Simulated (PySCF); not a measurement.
CH4NO, charge +1, singlet, geometry from GFN2-xTB.

PySCF was given this input:
```python
from pyscf import gto, scf, mp

mol = gto.Mole()
mol.atom = '''
    N    -1.079731    0.243807    0.157699
    C     0.406750    0.243899   -0.264919
    O     1.094770   -0.627805    0.073073
    H    -1.302253    1.084187    0.712797
    H    -1.695311    0.237833   -0.669897
    H    -1.269485   -0.598636    0.727304
    H     0.626506    1.129011   -0.869170
'''
mol.basis = 'def2-svpd'
mol.charge = 1
mol.spin = 0
mol.verbose = 4
mol.build()

mf = scf.RHF(mol)
mf.kernel()

pt = mp.MP2(mf)
pt.kernel()
print('E(MP2) = %.10f' % pt.e_tot)
```

Question: Estimate the nuclear repulsion energy that MP2/def2-SVPD (PySCF) returns for this input.

Answer: 76.8797 Eh

Question: Estimate the SCF-reference Mulliken (on the basis functions themselves) charges in atom order that MP2/def2-SVPD returns for this input.

Answer: N1 -0.77, C2 0.98, O3 -0.43, H4 0.42, H5 0.42, H6 0.35, H7 0.03

Question: Predict the SCF-reference HOMO energy from MP2/def2-SVPD.

Answer: -19.42 eV

Question: Give the SCF-reference HOMO-LUMO gap at the level MP2/def2-SVPD.

Answer: 16.42 eV
